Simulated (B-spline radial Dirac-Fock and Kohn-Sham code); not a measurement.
**Levels of muonic ²²²Ra**

Nucleus: ²²²Ra, Fermi distribution (skin thickness 2.3 fm), rms radius 5.6874 fm (measured, Angeli and Marinova 2013).

The run's input, task.json:

```json
{"items": [{
  "Z": 88,
  "q": 0,
  "cfg": [[1, 0, 2], [2, 0, 2], [2, 1, 6], [3, 0, 2], [3, 1, 6], [3, 2, 10], [4, 0, 2], [4, 1, 6], [4, 2, 10], [4, 3, 14], [5, 0, 2], [5, 1, 6], [5, 2, 10], [6, 0, 2], [6, 1, 6], [7, 0, 2]],
  "A": 222,
  "rrms": 5.6874,
  "do": "muonic",
  "nuclei": [[222, 222.015373, 5.6874, "measured", "fermi"]]
}]}
```

Run with: `python xray2_run.py task.json out`

The computed values come from a radial atomic solver: the Dirac equation of a negative muon with reduced mass in the field of a spherical finite nucleus, with the Uehling potential to all orders; nuclear polarisation, deformation, hyperfine structure, self-energy, higher-order vacuum polarisation, relativistic recoil and electron screening are left out. For strongly deformed nuclei the low levels mix with nuclear rotations, which this model lacks.

```csv
level,binding (keV),"point nucleus, no QED (keV)",vacuum polarisation (keV),⟨r⟩ (fm)
1s1/2,11550,24650,71.966,8.0
2s1/2,4035,6354,21.787,23.2
2p1/2,5486,6354,37.026,14.5
2p3/2,5273,5592,34.229,15.2
3s1/2,1997,2735,8.654,47.2
3p1/2,2447,2735,12.509,35.9
3p3/2,2393,2507,11.934,36.7
3d3/2,2512,2507,12.750,28.9
3d5/2,2457,2448,11.874,29.9
```

Question: By how much does the finite nuclear size lower the 1s binding energy?

Answer: By 13170 keV, 53.42 % of the point-nucleus value (point value plus vacuum polarisation less the binding energy). The 1s orbit has ⟨r⟩ = 8.0 fm.
